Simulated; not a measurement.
A set of 12 reactions (ligand exchange), with CCSD(T)/CBS values in kJ/mol:

| reaction | ΔE |
| --- | --- |
| `CC[CH2][SbH2]` + `C=N` → `C=[N][SbH2]` + `CCC` | -2.9 |
| `[NH2][SnH2][Br]` + HBr → `[Br][SnH2][Br]` + NH₃ | -109.8 |
| `[OH][Hf]([F])([F])[SH]` + HBr → `[OH][Hf]([F])([F])[Br]` + H₂S | -72.4 |
| `O[SiH2][SiH](O)S` + H–F → `O[SiH2][SiH](F)S` + H₂O | -35.7 |
| `[AlH2][SiH2][GeH3]` + `BBO` → `BB[O][AlH2]` + `[SiH3][GeH3]` | -126.8 |
| `N[SiH](N)[Ga]([F])[Cl]` + HCl → `N[SiH](N)Cl` + `[F][GaH][Cl]` | -90.4 |
| `N[Si](F)(Cl)Cl` + `S[SiH2]Cl` → `F[Si](Cl)(Cl)S[SiH2]Cl` + NH₃ | 8.0 |
| `[SiH3][SiH]1BC1` + H–F → `F[SiH]1BC1` + SiH₄ | -104.3 |
| `FB[O][GeH3]` + CH₃SH → `C[S][GeH3]` + `OBF` | -19.8 |
| `CB([SiH3])S` + `[OH][GeH]([F])[F]` → `[F][GeH]([F])[O][SiH3]` + `CBS` | -111.7 |
| `[SiH3][O][Mg][SH]` + CH₃SH → `C[S][Mg][SH]` + `O[SiH3]` | 44.7 |
| `BC[O][AlH][Cl]` + `[SiH3]N[SiH3]` → `[SiH3][N]([SiH3])[AlH][Cl]` + `BCO` | 29.1 |

Computed with an electronic-structure code on PBE0-D4/def2-TZVP structures; ΔE is electronic, products minus reactants. CCSD(T)/CBS is the MP2 limit (def2-TZVPP, def2-QZVPP) plus CCSD(T) − MP2 in def2-TZVPP, frozen cores. This one scheme is used for every species. Functionals use def2-TZVPP. Elements past krypton have def2 core potentials. For Br, Ga, Ge, Hf, Mg, Sb, Sn outer-core shells are correlated without core-valence functions, which leaves a few kJ/mol of doubt a bond. Scalar relativity is left out up to krypton. One conformer a species, not always the lowest. Close contacts that the SMILES don't draw, and that count in the energies: O···B 1.68 Å in `BCO`.

(1) Give the mean, mean absolute and largest difference (level minus CCSD(T)/CBS, kJ/mol) for: r2SCAN-D4, PBE0-D4, ωB97X-V, ωB97M-V, B2PLYP, PBE, r2SCAN, HF/def2-TZVPP, CCSD(T)/def2-TZVPP, HF/def2-QZVPP, MP2/def2-QZVPP, SCS-MP2/def2-QZVPP, MP2/CBS(def2), CCSD/CBS(def2). (Best estimate.)

The largest T1 diagnostic in the set is 0.016, for `[OH][Hf]([F])([F])[SH]` (customary mark 0.02).

CCSD(T)/CBS is a level of theory with its own doubt, and the functionals carry their triple-zeta basis error, so these figures describe this set and don't rank the functionals.

Answers

(1) Computed: 
```tsv
level	mean	mean absolute	largest
r2SCAN-D4	-1.2	2.9	-8.9
PBE0-D4	2.0	7.7	16.7
ωB97X-V	-0.3	3.4	-7.1
ωB97M-V	-2.1	3.3	-12.0
B2PLYP	-1.2	5.8	-13.0
PBE	3.4	9.2	24.8
r2SCAN	-1.3	3.3	-9.8
HF/def2-TZVPP	-4.7	19.9	46.0
CCSD(T)/def2-TZVPP	1.3	2.4	8.1
HF/def2-QZVPP	-5.1	21.5	47.1
MP2/def2-QZVPP	-2.9	3.4	-8.3
SCS-MP2/def2-QZVPP	-2.7	5.7	-11.9
MP2/CBS(def2)	-3.3	3.7	-8.0
CCSD/CBS(def2)	-0.2	3.2	8.2
```

Wall times of runs on species here (2 to 13 atoms): PBE0-D4/def2-TZVPP single point (44 runs), 0.15 to 9.5 s each on 2 to 4 threads, plus one NVIDIA H100 GPU for 3 of the runs; wB97X-V/def2-TZVPP single point (44 runs), 0.4 to 12 s each on 2 to 4 threads, plus one NVIDIA H100 GPU for 3 of the runs; MP2/def2-QZVPP single point (32 runs), 4.3 to 86 s each on 2 to 4 threads, plus one NVIDIA H100 GPU for 3 of the runs; PBE0-D4/def2-TZVP vibrational analysis (37 runs), 0.8 s to 3 min each on 2 to 4 threads, plus one NVIDIA H100 GPU for 2 of the runs. They ran on various AMD EPYC, Arm Neoverse and Intel Xeon processors (where recorded). Some hosts and some GPUs were shared with other jobs. The program was a development build.
